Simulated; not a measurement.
Numerical settings for the radon ion Rn84+, [He]. Calculated with a radial shooting solver on a logarithmic mesh with Libxc functionals: Dirac Kohn-Sham, PBE, spin-unpolarised, spherical densities, finite nucleus; Fermi nuclear charge, rms radius 5.6915 fm. The defaults (mesh step 0.008 in ln r, mesh end at 40 bohr or more with all orbitals vanishing there, Anderson mixing 0.5 over 9 steps, residual threshold near 1e-9 with the energy settled to 1e-9 hartree or 1e-11 of itself, here a cap of 65 iterations) give E = -8245.1206 hartree and 1s1/2 at -110676 eV in 13 iterations. Run on one thread of a shared host, so times are rough (Arm Neoverse N1): 0.03 s of CPU time, 0.03 s wall, 13 iterations on 2189 mesh points. Changes against that run (0 stands for a change within the tolerance of the run):

setting                    iterations  converged  E (mhartree)  e(1s1/2) (meV)  CPU (s)
mesh step in ln r 0.02             12        yes             0               0     0.01
mesh step in ln r 0.003            13        yes             0               0     0.06
mesh step in ln r 0.12             65         no     -6.68e+06               -     0.07
mesh end (bohr) 20                 13        yes             0               0     0.03
mesh end (bohr) 12                 13        yes             0               0     0.03
residual threshold 0.001            5        yes             0           -49.6     0.01
residual threshold 0.01             5        yes             0           -49.6     0.01
mixing 1                           13        yes             0               0     0.03
linear mixing, mixing 0.8          16        yes             0               0     0.03
linear mixing, mixing 1            23        yes             0               0     0.04
mixing history 2                   13        yes             0               0     0.03
iteration cap 8                     8         no             0               0     0.02

No run marked as converged misses the energy by more than 1 mhartree. A mesh that ends early acts as a hard wall.
